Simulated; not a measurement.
One geometry of AlH2(NMe2) (C₂H₈AlN), several levels of theory.

```yaml
crystal:
  periodic: [false, false, false]
  atoms:
    - {symbol: Al, position_ang: [0.932599, 1.612595, 0.003391]}
    - {symbol: H, position_ang: [1.710544, 2.007984, -1.322613]}
    - {symbol: H, position_ang: [0.895523, 2.472680, 1.337292]}
    - {symbol: N, position_ang: [0.038180, 0.067558, -0.000532]}
    - {symbol: C, position_ang: [-0.709990, -0.423981, 1.130458]}
    - {symbol: C, position_ang: [-0.013992, -0.822576, -1.134215]}
    - {symbol: H, position_ang: [-1.782389, -0.561889, 0.887416]}
    - {symbol: H, position_ang: [-0.648889, 0.276281, 1.978043]}
    - {symbol: H, position_ang: [-0.332521, -1.405584, 1.479939]}
    - {symbol: H, position_ang: [0.564134, -0.418423, -1.979759]}
    - {symbol: H, position_ang: [0.399632, -1.822217, -0.893816]}
    - {symbol: H, position_ang: [-1.052820, -0.982426, -1.485594]}
basis:
  gaussian: {orbitals: def2-TZVP, initial_orbitals: start.molden}
hamiltonian: {xc: pbe, dispersion: d4}
scf: {omitted_lower_state_checks: [starts]}
output: {orbitals: {seedname: orbitals}}
```

The file start.molden holds the orbitals of an earlier run on this structure, at another level or in another basis.

```sh
$ dft run in.yaml --threads 4 --pin off --events-out ev --progress --plain --max-ram 3916MiB
```

Output, abridged:

```
Functional definition: PBE
1126 factors; their error is unknown
mean field evaluation 1: about -10284.2407 eV, gradient 9.5e0 eV
mean field evaluation 2: about -10284.3358 eV, gradient 1.1e-1 eV
mean field evaluation 4: about -10284.3037 eV, gradient 4.6e-4 eV
mean field -10284.30374337 eV, -377.9411916174 hartree, gradient 2.5e-5 eV, S^2 0.000000; 0 other end points of the search recorded, 0 dependent functions left out
reference -10284.30379409 eV, -377.9411934812 hartree; 20, 20 occupied and 158, 158 virtual orbitals, 1126 factors
Total energy: -10284.52073250 eV, -377.9491658209 hartree
Checks for a lower state left out: starts
```

Run time 1.5 s (4 threads of Arm Neoverse V1 on a shared host).

First input, but with `gaussian: {orbitals: def2-TZVPD, initial_orbitals: start.molden}`, `hamiltonian: {xc: r2scan, dispersion: d4}` (abridged; 4.1 s):

```
Functional definition: r2SCAN
mean field -10290.13345822 eV, -378.1554296867 hartree, gradient 8.8e-6 eV, S^2 0.000000
Total energy: -10290.18754752 eV, -378.1574174318 hartree
Checks for a lower state left out: starts
```

First input, but with `hamiltonian: {xc: {name: CAM-B3LYP}, dispersion: d4}` (abridged; 1.9 s):

```
Functional definition: CAM-B3LYP
mean field -10291.39690060 eV, -378.2018603375 hartree, gradient 1.2e-5 eV, S^2 0.000000
Total energy: -10291.58011229 eV, -378.2085932432 hartree
Checks for a lower state left out: starts
```

The first input with `hamiltonian: {xc: {name: BLYP}, dispersion: d4}` (abridged; 1.4 s):

```
Functional definition: BLYP
mean field -10291.35279019 eV, -378.2002393101 hartree, gradient 2.4e-5 eV, S^2 0.000000
Total energy: -10291.83540059 eV, -378.2179749151 hartree
Checks for a lower state left out: starts
```

The first input with `hamiltonian: {xc: r2scan, dispersion: d4}` (abridged; 2.9 s):

```
Functional definition: r2SCAN
mean field -10290.11227773 eV, -378.1546513179 hartree, gradient 2.3e-5 eV, S^2 0.000000
Total energy: -10290.16636558 eV, -378.1566390098 hartree
Checks for a lower state left out: starts
```

As the first input, with `hamiltonian: {xc: lda}` (abridged; 0.95 s):

```
Functional definition: SPW92
mean field -10230.97217063 eV, -375.9812924686 hartree, gradient 1.9e-5 eV, S^2 0.000000
Total energy: -10230.97221789 eV, -375.9812942053 hartree
Checks for a lower state left out: starts
```

The first input with `gaussian: {orbitals: def2-TZVPD, initial_orbitals: start.molden}` (abridged; 2.2 s):

```
Functional definition: PBE
mean field -10284.32840199 eV, -377.9420978051 hartree, gradient 6.5e-6 eV, S^2 0.000000
Total energy: -10284.54539326 eV, -377.9500720870 hartree
Checks for a lower state left out: starts
```

Geometry: PBE0-D4/def2-SVP.
